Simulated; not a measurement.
A structure relaxed at PBE-D4/def2-SVP, charge 0, sextet:

```xyz
27

C    -2.832   -0.905   -0.811
C    -2.702    0.508   -1.390
C     2.630    0.929    1.307
C     2.903   -0.520    0.895
Cl    0.905   -0.095   -2.268
Cl   -0.904    0.076    2.268
Mn    0.001   -0.010    0.000
N    -1.521   -1.563   -0.763
N    -1.798    1.318   -0.566
N     1.655    1.546    0.400
N     1.665   -1.306    0.929
H    -1.127   -1.718   -1.705
H    -1.574   -2.461   -0.267
H    -3.592   -1.465   -1.405
H    -3.204   -0.838    0.234
H    -2.253    0.447   -2.405
H    -3.722    0.945   -1.497
H    -2.169    1.475    0.385
H    -1.604    2.225   -1.007
H     2.015    1.628   -0.565
H     1.370    2.474    0.734
H     3.601    1.475    1.358
H     2.182    0.942    2.324
H     3.274   -0.539   -0.153
H     3.711   -0.930    1.546
H     1.280   -1.390    1.884
H     1.809   -2.246    0.540
```

(1) Give its formula, name or SMILES and point group.

(2) Summarise the bond lengths by kind (pairs closer than 1.2 times the sum of covalent radii, bridged metal pairs left out).

## Answers

(1) trans-MnCl2(en)2 (C4H16Cl2MnN4). Point group D2 (tolerance 0.1 Å).

(2) 4 × C–N 1.47 Å; 4 × Mn–N 2.30 to 2.31 Å; 2 × Cl–Mn 2.44 Å; 2 × C–C 1.53 Å; 8 × H–N 1.03 Å; 8 × C–H 1.11 to 1.12 Å. The metal has 6 neighbours: Cl 2.44 Å, Cl 2.44 Å, N 2.30 Å, N 2.31 Å, N 2.31 Å, N 2.30 Å.

Cost: the PBE-D4/def2-SVP relaxation behind this (27 atoms in its input) needed 46 s of wall time on one NVIDIA H100 GPU, with 2 threads of AMD EPYC 7R13. Launch command: `dft run in.yaml --threads 2 --pin off --events-out ev --progress --plain --max-ram 32768MiB --backend cuda --devices 0, --max-vram 18GiB`. The host and GPU were shared, and the program was a development build.
